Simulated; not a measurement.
**Errors in the atomisation enthalpy at 298 K**

6 molecules; the atomisation enthalpy at 298 K in kJ/mol, computed less measured. Shapes, held fixed at every level: PBE0-D4/def2-TZVP. Flexible molecules stand in one conformer, not always the lowest. Thermal terms are harmonic and unscaled (PBE/def2-SVP, PBE0-D4/def2-TZVP); the spin-orbit lowering of the free atoms is taken from their spectra. Programs: an electronic-structure code. Measured values: Active Thermochemical Tables, CRC Handbook of Chemistry and Physics.

Levels: A = PBE0/6-31G* (spherical functions); B = r2SCAN0/6-31G* (spherical functions); C = CAM-B3LYP/6-31G* (spherical functions); D = CCSD(T)/6-31G* (spherical functions).

```json
{"molecule": "C2H3BrO (acetyl bromide)", "from tabulated heats": "2639", "A": "+12", "B": "-57", "C": "-9", "D": "-239"}
{"molecule": "C2H4Cl2 (SMILES ClCCCl)", "from tabulated heats": "2678", "A": "+7", "B": "-41", "C": "-20", "D": "-254"}
{"molecule": "C4H6 (1,3-butadiene)", "from tabulated heats": "4065", "A": "+23", "B": "-59", "C": "+5", "D": "-333"}
{"molecule": "C3H7Cl (1-chloropropane)", "from tabulated heats": "3930", "A": "+21", "B": "-34", "C": "+11", "D": "-349"}
{"molecule": "C4H10S (diethyl sulfide)", "from tabulated heats": "5408", "A": "+18", "B": "-54", "C": "+6", "D": "-499"}
{"molecule": "C4H11N (tert-butylamine)", "from tabulated heats": "5859", "A": "-1", "B": "-94", "C": "+12", "D": "-567"}
```

Problem. Sum up the errors.

Solution. 
| level | kind | mean error | mean absolute error | worst case |
| --- | --- | --- | --- | --- |
| PBE0/6-31G* (spherical functions) | global hybrid | +13.3 | 13.7 | C4H6 |
| r2SCAN0/6-31G* (spherical functions) | global hybrid | -56.5 | 56.5 | C4H11N |
| CAM-B3LYP/6-31G* (spherical functions) | range-separated hybrid | +0.8 | 10.5 | C2H4Cl2 |
| CCSD(T)/6-31G* (spherical functions) | coupled cluster or CI | -373.5 | 373.5 | C4H11N |

On this set CAM-B3LYP/6-31G* (spherical functions) has the smallest mean absolute error and CCSD(T)/6-31G* (spherical functions) the largest. PBE0/6-31G* (spherical functions) is too high in 5 of 6; r2SCAN0/6-31G* (spherical functions) is too low in 6 of 6; CAM-B3LYP/6-31G* (spherical functions) is too high in 4 of 6; CCSD(T)/6-31G* (spherical functions) is too low in 6 of 6. The heats of C2H3BrO, C3H7Cl come from older tables and can be uncertain by 10 kJ/mol or more. Heats of the atoms come from ATcT where it has them. A functional in a double-zeta set wins here by errors that cancel. For CCSD(T)/6-31G* (spherical functions) the error tends to grow with the atomisation enthalpy. Correlated wave functions converge slowly with the basis. Relativity is left out for Br. Outer-core shells of Br are correlated, in sets that cover them unevenly. The set is small.

Cost: 130 timed runs behind this took 0.02 s to 5.1 min of wall time each (median 0.89 s), on 1 to 4 threads of various AMD EPYC, Arm Neoverse and Intel Xeon processors (where recorded). Some hosts were shared with other jobs. The program was a development build.
